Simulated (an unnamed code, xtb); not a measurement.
# Isomers of C2H3FSiZn in order of energy

7 gas-phase structures of C2H3FSiZn, found in a search over its isomers (lower ones may exist). Each was relaxed with GFN2-xTB:

A. `C#[C][Zn][SiH2]F`, a singlet
B. a singlet given by its coordinates
C. a singlet given by its coordinates
D. `F[SiH2]C#[C][ZnH]`, a singlet
E. `C#C[Si@H](F)[ZnH]`, a singlet
F. `F[Si@@H]1C=[CH][Zn]1`, a singlet
G. `C#C[SiH2][Zn][F]`, a singlet

B (Å):

```yaml
atoms:
  - { symbol: C, position_ang: [-2.3963, -0.5430, 1.2188] }
  - { symbol: C, position_ang: [-1.5177, -1.4724, 0.8765] }
  - { symbol: F, position_ang: [0.7197, -2.2665, -0.3144] }
  - { symbol: Si, position_ang: [-0.6678, -1.4961, -0.8294] }
  - { symbol: Zn, position_ang: [0.3095, 0.6091, -0.3461] }
  - { symbol: H, position_ang: [-2.6335, 0.2795, 0.5531] }
  - { symbol: H, position_ang: [-2.9337, -0.5468, 2.1561] }
  - { symbol: H, position_ang: [-1.3398, -2.2920, 1.5653] }
```

Close contacts (Å): C1–C2 1.32, C2–Si4 1.91, F3–Si4 1.67, Si4–Zn5 2.37, C1–H6 1.08, C1–H7 1.08, C2–H8 1.09.

C (Å):

```xyz
8

C     1.3171   -0.3138   -1.6900
C     0.9329    0.5136   -0.8525
F    -0.0445    0.4828   -3.8867
Si    0.9996   -0.7135   -3.4575
Zn   -0.5101    2.0755   -1.6959
H     0.2106   -1.9208   -3.6407
H     1.0337    0.7736    0.1768
H     2.1230   -0.5128   -4.3576
```

Close contacts (Å): C1–C2 1.24, C1–Si4 1.84, C2–Zn5 2.29, F3–Si4 1.64, C2–H7 1.07, Si4–H6 1.45, Si4–H8 1.45.

Question: Estimate their order in r2SCAN-D4/def2-SVP energy at these geometries, lowest first.

Answer: Calculated order at r2SCAN-D4/def2-SVP: D (0.000), A (0.371), F (0.381), B (0.416), E (0.480), C (0.923), G (1.127) eV. Less than 1 kcal/mol parts A and F; F and B, so the order within those pairs means little.

Energies above the lowest of each column, in eV; the last columns are at PBE0-D3(BJ)/def2-SVP geometries and were run for some of them only (a dash: not run or not comparable):

```tsv
structure	GFN2-xTB	HF/STO-3G	r2SCAN-D4/def2-SVP	PBE0-D3(BJ)/def2-SVP	CCSD(T)/def2-SVP + ΔMP2/def2-TZVPP
D	0.398	2.433	0.000	0.080	0.000
A	0.894	2.955	0.371	0.289	0.366
F	0.913	0.000	0.381	0.278	0.738
B	0.000	1.987	0.416	0.000	0.292
E	0.734	2.946	0.480	0.411	–
C	0.441	3.778	0.923	–	–
G	0.825	0.250	1.127	–	–
```

CCSD(T)/def2-SVP + ΔMP2/def2-TZVPP puts D lowest of those it was run on; GFN2-xTB picks B, HF/STO-3G picks F, PBE0-D3(BJ)/def2-SVP picks B. CCSD(T)/def2-SVP + ΔMP2/def2-TZVPP orders those it was run on as D (0.000), B (0.292), A (0.366), F (0.738) eV. Some further structures that were screened fall inside this span and aren't listed. Frequencies (PBE0-D3(BJ)/def2-SVP) were run for A, B, D, F alone. ΔMP2 is the change of the MP2 energy from the smaller to the larger basis.

Over these structures GFN2-xTB departs from r2SCAN-D4/def2-SVP by 0.405 eV on average once a common shift is removed. The r2SCAN-D4/def2-SVP energy: about 6.3 s on a shared host (unnamed code).

Hardware for the timed runs behind this: 2 threads of AMD EPYC (Zen 3). The machines were shared with other jobs. The unnamed code was a development build.
